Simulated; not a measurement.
A set of 12 reactions (substitution), with CCSD(T)/CBS values in kJ/mol:

```csv
reaction,ΔE
`CC[Se]BF` + `CO[Si](F)(S)Cl` → `CO[Si](F)(Cl)SC` + `C[Se]BF`,19.0
`N=CCF` + `C[SeH]` → `C[Se]CC=N` + H–F,-59.6
`F[C](F)(F)[Ge]([Cl])([Cl])[Cl]` + `OBF` → `FBOC(F)(F)F` + `[Cl][GeH]([Cl])[Cl]`,-5.4
`OC(F)(F)[SiH2]Cl` + H–F → `FC(F)(F)[SiH2]Cl` + H₂O,11.5
`C=CN[SiH3]` + `F[Si](F)(F)S` → `C=CS[Si](F)(F)F` + `N[SiH3]`,3.2
`C#CO[SiH3]` + `NCS` → `C#CSCN` + `O[SiH3]`,-86.3
`FC1(CCl)O[SiH2]1` + HCl → `FC1(Cl)O[SiH2]1` + `CCl`,34.3
`CC(C)(C)C[SiH3]` + `O[SiH2]S` → `O[SiH2]SC[SiH3]` + `CC(C)C`,21.3
`CCCCCCCS` + `CC(C)N` → `CCCCNC(C)C` + `CCCS`,30.0
`[CH3][Al]([F])[NH][SiH3]` + `O[SiH]([SiH3])Cl` → `CO[SiH]([SiH3])Cl` + `[F][AlH][NH][SiH3]`,100.4
`CB(N)Br` + `C/N=C/[SeH]` → `C/N=C\[Se]C` + `NBBr`,38.1
`CC1BO1` + `C=C(O)Br` → `C=C(Br)OC` + `B1CO1`,53.1
```

Program: an electronic-structure code. Geometries: PBE0-D4/def2-TZVP. ΔE: electronic, gas phase. CCSD(T)/CBS is the MP2 limit (def2-TZVPP, def2-QZVPP) plus CCSD(T) − MP2 in def2-TZVPP, frozen cores. This one scheme is used for every species. Double bonds are as drawn, so ΔE can hold a change between cis and trans. Functionals use def2-TZVPP. B3LYP here is the variant with VWN-RPA as its local correlation; programs differ in this. For Br, Ge, Se outer-core shells are correlated without core-valence functions, which leaves a few kJ/mol of doubt a bond. Scalar relativity is left out up to krypton. Each species was taken in one conformer, which may not be the lowest.

Task: Give the mean, mean absolute and largest difference (level minus CCSD(T)/CBS, kJ/mol) for: r2SCAN-D4, PBE0-D4, B3LYP-D4, ωB97X-V, ωB97M-V, B2PLYP, PBE, B3LYP, HF/def2-TZVPP, CCSD(T)/def2-TZVPP, MP2/def2-QZVPP, SCS-MP2/def2-QZVPP, MP2/CBS(def2), CCSD/CBS(def2). (Best estimate.)

Result: Computed: 
```json
{"level": "r2SCAN-D4", "mean": "0.1", "mean absolute": "4.5", "largest": "17.4"}
{"level": "PBE0-D4", "mean": "0.5", "mean absolute": "3.9", "largest": "10.5"}
{"level": "B3LYP-D4", "mean": "-0.3", "mean absolute": "6.4", "largest": "17.7"}
{"level": "ωB97X-V", "mean": "0.8", "mean absolute": "6.0", "largest": "20.4"}
{"level": "ωB97M-V", "mean": "1.3", "mean absolute": "4.1", "largest": "16.0"}
{"level": "B2PLYP", "mean": "0.0", "mean absolute": "4.7", "largest": "18.0"}
{"level": "PBE", "mean": "0.0", "mean absolute": "6.7", "largest": "20.3"}
{"level": "B3LYP", "mean": "0.5", "mean absolute": "8.6", "largest": "32.3"}
{"level": "HF/def2-TZVPP", "mean": "0.6", "mean absolute": "14.6", "largest": "45.6"}
{"level": "CCSD(T)/def2-TZVPP", "mean": "0.8", "mean absolute": "2.3", "largest": "5.3"}
{"level": "MP2/def2-QZVPP", "mean": "-0.8", "mean absolute": "3.7", "largest": "-14.3"}
{"level": "SCS-MP2/def2-QZVPP", "mean": "-1.0", "mean absolute": "1.1", "largest": "-3.8"}
{"level": "MP2/CBS(def2)", "mean": "-1.1", "mean absolute": "4.5", "largest": "-16.6"}
{"level": "CCSD/CBS(def2)", "mean": "1.0", "mean absolute": "2.2", "largest": "5.8"}
```

The largest T1 diagnostic in the set is 0.016, for `B1CO1` (customary mark 0.02).

CCSD(T)/CBS is a level of theory with its own doubt, and the functionals carry their triple-zeta basis error, so these figures describe this set and don't rank the functionals.

Wall-clock times of runs on species here (2 to 25 atoms): PBE0-D4/def2-TZVPP single point (47 runs), 0.15 to 13 s each on 2 to 4 threads, plus one NVIDIA H100 GPU for 7 of the runs; r2SCAN-D4/def2-TZVPP single point (47 runs), 0.45 to 10 s each on 2 to 4 threads, plus one NVIDIA H100 GPU for 7 of the runs; B97M-V/def2-TZVPP single point (34 runs), 0.45 to 18 s each on 2 to 4 threads, plus one NVIDIA H100 GPU for 4 of the runs; MP2/def2-QZVPP single point (40 runs), 3.2 to 57 s each on 2 to 4 threads, plus one NVIDIA H100 GPU for 7 of the runs; CCSD(T)/def2-QZVPP single point (7 runs), 0.75 to 80 s each on 2 to 4 threads, plus one NVIDIA H100 GPU for one of the runs; PBE0-D4/def2-TZVP vibrational analysis (31 runs), 0.8 s to 3.5 min each on 2 to 4 threads, plus one NVIDIA H100 GPU for 2 of the runs. They ran on various AMD EPYC, Arm Neoverse and Intel Xeon processors (where recorded). Some hosts and some GPUs were shared, and the program was a development build.
